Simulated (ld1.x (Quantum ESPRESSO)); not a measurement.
Logarithmic derivatives: thorium, RRKJ

thorium (Th), norm-conserving RRKJ (Kleinman–Bylander form), made with ld1.x (Quantum ESPRESSO) 7.5 (PBE, fully relativistic). Core [Xe] 4f14 5d10, reference 5f0 6s2 6p6 6d1 7s0 7p0 (charge +3). Waves: 6s (bound): rc 2.15 bohr; 6d (bound): rc 4.00 bohr; 5f (bound, empty): rc 1.10 bohr; 6p (bound): rc 3.25 bohr. Local part: the p channel. Core correction: Bessel-smoothed model core, default radius (core density twice the valence density). rho0 = 0.01.

Open shells are filled in proportion to 2j + 1 (rel_dist='average').

The phase is arctan(r·u′/u) with u = r·R(r), unwrapped; energies in Ry, scanned from -7 to 5 Ry. A pole is an energy at which the radial function vanishes at the test radius. The pseudo phase is shifted by a multiple of π to meet the all-electron one at the reference energy, and phase errors are pseudo minus all-electron; the curves can meet again beyond the range given. Levels narrower than the energy grid can be missing from the lists of poles. n/a: not evaluated, since a narrow level or a reset projector energy made the automatic matching unsafe.

| channel | radius (bohr) | reference energy (Ry) | poles, all-electron | poles, pseudo | unbroken range about the reference energy with phases within 0.05 rad | phase error 1 Ry above the reference energy (rad) |
| --- | --- | --- | --- | --- | --- | --- |
| s | 4.34 | -4.99 | -1.19, 2.18 | -0.86, 2.94 | n/a | n/a |
| p1/2 | 4.34 | -3.76 | -3.75, -0.61, 2.90 | -3.33, -0.68, 2.29 | not even at the reference energy | -3.134 |
| p3/2 | 4.34 | -3.16 | -3.15, -0.25, 3.47 | -3.33, -0.68, 2.29 | not even at the reference energy | -0.017 |
| d3/2 | 4.34 | -1.71 | -1.60, 0.97, 4.96 | -1.60, 0.85, 4.19 | below -0.6 | -0.017 |
| d5/2 | 4.34 | -1.65 | -1.53, 1.07 | -1.53, 0.90, 4.17 | below -0.6 | -0.024 |
| f5/2 | 4.34 | -1.92 | -1.90, 0.21, 3.17 | -1.90, 0.17, 3.48 | below -0.9 | -0.029 |
| f7/2 | 4.34 | -1.87 | -1.85, 0.24, 3.21 | -1.85, 0.19, 3.51 | below -0.8 | -0.039 |

A Bessel basis up to 400 Ry misses an occupied level by 1.53 Ry, so cutoffs and ghosts were not judged. The potential misses its own reference levels by up to 5.7 eV, so it is not fit for use.

Phases in the p3/2 channel:

```csv
E (Ry),all-electron,pseudo
-7.00,1.472,1.472
-6.74,1.470,1.470
-6.48,1.467,1.467
-6.22,1.464,1.464
-5.96,1.461,1.461
-5.70,1.458,1.458
-5.44,1.454,1.454
-5.18,1.449,1.449
-4.92,1.445,1.444
-4.66,1.439,1.439
-4.40,1.433,1.433
-4.14,1.425,1.425
-3.88,1.416,1.415
-3.62,1.403,1.401
-3.36,1.379,0.951
-3.10,-1.695,-1.743
-2.84,-1.756,-1.767
-2.58,-1.785,-1.794
-2.32,-1.819,-1.832
-2.06,-1.871,-1.894
-1.80,-1.964,-2.024
-1.54,-2.184,-2.463
-1.28,-3.026,-3.996
-1.02,-4.205,-4.528
-0.76,-4.523,-4.681
-0.50,-4.645,-4.766
-0.24,-4.714,-4.837
0.02,-4.766,-4.922
0.28,-4.814,-5.075
0.54,-4.870,-5.564
0.80,-4.952,-7.027
1.06,-5.117,-7.534
1.32,-5.659,-7.683
1.58,-7.035,-7.755
1.84,-7.509,-7.800
2.10,-7.658,-7.833
2.36,-7.729,-7.861
2.62,-7.774,-7.887
2.88,-7.804,-7.913
3.14,-7.829,-7.945
3.40,-7.849,-7.988
3.66,-7.867,-8.059
3.92,-7.886,-8.220
4.18,-7.905,-8.909
4.44,-7.926,-10.407
4.70,-7.953,-10.735
4.96,-7.991,-10.840
```

Run time: the calculation behind this took 8.8 s (wall time) on one thread (processor not recorded).
